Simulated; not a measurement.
Reactions of ClFH4O2Si2, SMILES `O[SiH](F)O[SiH2]Cl`.

Gas-phase electronic energies from the program, PBE0-D4/def2-TZVP geometries. CCSD(T)/CBS adds triple-zeta CCSD(T) − MP2 to the extrapolated MP2 energy (def2 sets, frozen cores). This one scheme is used for every species. For Ge, Se outer-core shells are correlated without core-valence functions, which leaves a few kJ/mol of doubt a bond. Scalar relativity is left out up to krypton. Each species was taken in one conformer, which may not be the lowest.

```
                                                                                 reaction  CCSD(T)/CBS(def2) (eV)
                                     `O[SiH](F)O[SiH2]Cl` + H₂ → `O[SiH2]O[SiH2]Cl` + H–F                    1.50
                `O[SiH](F)O[SiH2]Cl` + `[SeH]C1CO1` → `O[SiH](F)[SeH]` + `Cl[SiH2]OC1CO1`                    0.84
                  `O[SiH](F)O[SiH2]Cl` + `BN[SiH3]` → `BN([SiH3])[SiH2]Cl` + `O[SiH](O)F`                    0.69
                                          `O[SiH](F)O[SiH2]Cl` → `O[SiH](O)F` + `[SiH]Cl`                    3.29
      `O[SiH](F)O[SiH2]Cl` + `C[SiH2]C(O)F` → `O[C@@H](F)[Si@H](O)F` + `C[SiH2]O[SiH2]Cl`                    0.29
    `O[SiH](F)O[SiH2]Cl` + `O[SiH2][S][GeH3]` → `O[SiH](F)[S][GeH3]` + `O[SiH2]O[SiH2]Cl`                    0.11
`O[SiH](F)O[SiH2]Cl` + `CO[SiH2]S[SiH](F)F` → `F[SiH](F)S[SiH2]Cl` + `CO[SiH2]O[SiH](O)F`                   -0.03
                         `O[SiH](F)O[SiH2]Cl` + `B[SeH]` → `B[Se][SiH2]Cl` + `O[SiH](O)F`                       ?
                                          `O[SiH](F)O[SiH2]Cl` → `O[Si@H](Cl)[Si@@H](O)F`                       ?
                  `O[SiH](F)O[SiH2]Cl` + `CN[SiH3]` → `CN([SiH3])[SiH2]Cl` + `O[SiH](O)F`                       ?
```

**Question.** Fill in the missing values. (An estimate is asked.)

**Answer.** Computed: `O[SiH](F)O[SiH2]Cl` + `B[SeH]` → `B[Se][SiH2]Cl` + `O[SiH](O)F`: +0.66 eV; `O[SiH](F)O[SiH2]Cl` → `O[Si@H](Cl)[Si@@H](O)F`: +1.67 eV; `O[SiH](F)O[SiH2]Cl` + `CN[SiH3]` → `CN([SiH3])[SiH2]Cl` + `O[SiH](O)F`: +0.48 eV.

Largest T1 diagnostic: 0.013, for `[SiH]Cl`.

Wall times of runs on species here (2 to 14 atoms): PBE0-D4/def2-TZVP relaxation (24 runs), 0.15 s to 3.2 min each on 2 to 4 threads, plus one NVIDIA H100 GPU for 2 of the runs; PBE0-D4/def2-TZVP vibrational analysis (18 runs), 0.15 s to 5.6 min each on 2 to 4 threads. They ran on various AMD EPYC, Arm Neoverse and Intel Xeon processors (where recorded). Some hosts and some GPUs were shared with other jobs. The program was a development build.
